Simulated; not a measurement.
Results of a calculation; reference values are marked as such.
Species: Ti XIV. Configuration: [He] 2s1 2p6 (not the ground configuration). Code: a radial shooting solver on a logarithmic mesh with Libxc functionals. Model: non-relativistic Kohn-Sham, LDA (Slater exchange, Perdew-Zunger correlation), spin-polarised, spherical densities, point nucleus; open shells are filled with parallel spins first.

Normalised radial functions P(r) = r R(r), r in bohr:

r           2s up  2p down
0.004557   0.2516   0.0068
0.006078   0.3242   0.0118
0.008171   0.4156   0.0209
0.01099    0.5236   0.0366
0.01465    0.6407   0.0625
0.0197     0.7626   0.1070
0.02649    0.8645   0.1799
0.03533    0.9103   0.2913
0.0475     0.8525   0.4633
0.06386    0.6299   0.7068
0.08517    0.2132   1.0119
0.1145    -0.4095   1.3648
0.154     -1.1171   1.6802
0.2053    -1.6746   1.8373
0.2761    -1.8673   1.7350
0.3712    -1.5727   1.3477
0.495     -0.9848   0.8245
0.6656    -0.4154   0.3555
0.8948    -0.1063   0.0971

2s up: eigenvalue -905.27 eV, 1 radial node at r = 0.0951 bohr, <r> = 0.318 bohr, 90 % of the charge inside 0.491 bohr. 2p down: eigenvalue -820.22 eV, 0 radial nodes, <r> = 0.280 bohr, 90 % of the charge inside 0.456 bohr.

The calculation behind this took 0.05 s of wall time on one thread (processor not recorded).
